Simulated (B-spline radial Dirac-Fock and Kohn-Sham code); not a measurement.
Compton profile of Fr⁴²⁺

System: the Fr⁴²⁺ ion in the configuration 1s2 2s2 2p6 3s2 3p6 3d10 4s2 4p6 4d9.

Method: the impulse approximation on configuration-average Dirac-Fock orbitals. Computed with a radial atomic solver. pz is in atomic units of momentum; subshell profiles are per electron, for a selection of subshells; open shells are spread over both j values by their weights.

```
 pz   J total   J 3p1/2   J 4s1/2   J 4d5/2
  3     1.793    0.0363    0.0597    0.0563
  4     1.654    0.0359    0.0378    0.0544
  5     1.485    0.0350    0.0234    0.0501
  7     1.126    0.0319    0.0142    0.0348
 10    0.7291    0.0239    0.0126    0.0122
 15    0.4268    0.0101   0.00327   0.00313
 20    0.2664   0.00323   0.00148   0.00285
 30    0.1109   0.00138  0.000816  0.000942
 40   0.05292   0.00118  0.000169  0.000219
 60   0.01717  0.000418  4.59e-05  1.47e-05
100  0.003885  4.77e-05  2.31e-05    < 1e-6
```

**Question.** What is the peak value J(0), and which subshell contributes most to it?

**Answer.** J(0) = 1.971. The 4d5/2 subshell gives the largest part, 16 %.

Mean momentum ⟨p⟩ by subshell (a.u.): 1s1/2 100, 2s1/2 35.7, 2p1/2 46.6, 2p3/2 38.7, 3s1/2 18.1, 3p1/2 21.5, 3p3/2 19.2, 3d3/2 22.9, 3d5/2 22.2, 4s1/2 10.6, 4p1/2 11.9, 4p3/2 11.0, 4d3/2 12.4, 4d5/2 12.2.
